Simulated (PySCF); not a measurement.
Identify the unknown among the candidates.

All candidates are C8H11 (doublet state).

- EPR g: 2.00227 [unrestricted B3LYP/IGLO-III on C, pcH-1 on H, mean-field spin–orbit]
- EPR couplings: largest isotropic hyperfine couplings (means over sets of like nuclei): 13C +350.1, 1H +80.2, 13C +50.7, 13C +44.8, 13C +24.9 MHz [unrestricted B3LYP/IGLO-III on C, pcH-1 on H]
- Dipole: 1.19 D [PBE0-D3(BJ)/def2-SVP]
- Rotational structure: rotational constants A, B, C: 4.096, 1.461, 1.174 GHz [PBE0-D3(BJ)/def2-SVP]

Electronic properties: PySCF, gas phase, density fitting. Levels stand in brackets. Isolated species at its PBE0-D3(BJ)/def2-SVP geometry (one conformer only). Couplings of like nuclei are plain means over topologically equivalent atoms, as if these changed places fast (by rotation of a methyl-like group, say); in this geometry the members of some sets differ.

Question: Which candidate is it?
A. `C[CH]C1=CCC=CC1` [doublet state]
B. `CC1=C[C@@H]2C[CH][C@H]1C2` [doublet state]
C. `CCC1=CC[C]=CC1` [doublet state]

Answer: C. It is `CCC1=CC[C]=CC1` [doublet state]. Numbering: `[CH3:1][CH2:2][C:3]1=[CH:4][CH2:5][C:6]=[CH:7][CH2:8]1`. The optimised geometry has point group C1 and is an asymmetric top. The largest Mulliken spin population (0.98) sits on a carbon bonded to 2 C [C6]. The couplings belong to: 13C +350.1 MHz, carbon bonded to 2 C [C6]; 1H +80.2 MHz, hydrogen on C7; 13C +50.7 MHz, carbon bonded to 2 C and 2 H [C8]; 13C +44.8 MHz, carbon bonded to 2 C and H [C4]; 13C +24.9 MHz, carbon bonded to 2 C and 2 H [C5].

The others, at the same levels:
- `CC1=C[C@@H]2C[CH][C@H]1C2` [doublet state] fails: its computed isotropic g value is 2.00267 (against 2.00227), rotational constant A is 3.692 GHz (against 4.096 GHz) and smallest rotational constant is 1.868 GHz (against 1.174 GHz).
- `C[CH]C1=CCC=CC1` [doublet state] fails: its computed isotropic g value is 2.00263 (against 2.00227), rotational constant A is 4.454 GHz (against 4.096 GHz) and smallest rotational constant is 1.105 GHz (against 1.174 GHz).

Each candidate is one conformer, not necessarily the lowest. The conformers computed, where there is a choice (atom-mapped SMILES and torsion angles):
- `[CH3:1][CH2:2][C:3]1=[CH:4][CH2:5][C:6]=[CH:7][CH2:8]1`: C1–C2–C3–C4 -112°
- `[CH3:1][CH:2][C:3]1=[CH:4][CH2:5][CH:6]=[CH:7][CH2:8]1`: C1–C2–C3–C4 179°

The conformers of `CC1=C[C@@H]2C[CH][C@H]1C2` [doublet state] aren't listed.

Time and hardware: 6 timed runs behind this (inputs of 19 atoms) took 79 s to 5.9 min of wall time each (median 2.9 min), on one thread (processor not recorded).
